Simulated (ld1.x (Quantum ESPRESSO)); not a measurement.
**Pseudopotential generation for californium (Cf): TM, LDA (PZ), scalar-relativistic.**

```
Element                 : Cf (Z = 98)
Generator               : ld1.x (Quantum ESPRESSO) 7.5
Type                    : norm-conserving Troullier–Martins (Kleinman–Bylander form)
Functional              : LDA (PZ)
Relativity              : scalar-relativistic
Frozen core             : [Xe] 4f14 5d10 6s2
Valence charge          : 18
Reference configuration : 5f9.5 6p6 6d0.5 7s2 7p0
Partial waves           : 6p (bound): rc 2.55 bohr; 6d (bound): rc 3.40 bohr; 5f (bound): rc 1.20 bohr; 7s (bound): rc 2.70 bohr
Local potential         : the s channel
Core correction         : none
```

All-electron outer shells of the reference configuration (LDA (PZ), scalar-relativistic, ld1.x):

```tsv
shell	level (eV)	outermost node (bohr)	outermost maximum (bohr)
5d	-129.06	0.39	0.71
6s	-58.51	0.69	1.18
6p	-25.87	0.79	1.44
5f	-6.35	0.38	0.87
7s	-4.58	1.55	3.17
6d	-1.50	0.94	2.29
7p	-1.09	2.02	4.84
```

Calculated quality:

| Item | Value |
| --- | --- |
| Cutoffs needed | 160 Ry and 200 Ry (the cutoffs (Ry, on a coarse ladder) from which the occupation-weighted sum of valence levels, in a spherical-Bessel basis at the reference potential, stays within 10 and 1 mRy of its value at 400 Ry) |
| Ghost test | no extra level below or beside the all-electron valence levels (p, d, f, s tested) (spherical-Bessel basis up to 400 Ry, 20 bohr box) |
| Configuration tests | 3 of 9 tests not solved or not reliable |

Generation and tests took about 4.1 s on one core of a shared server CPU.
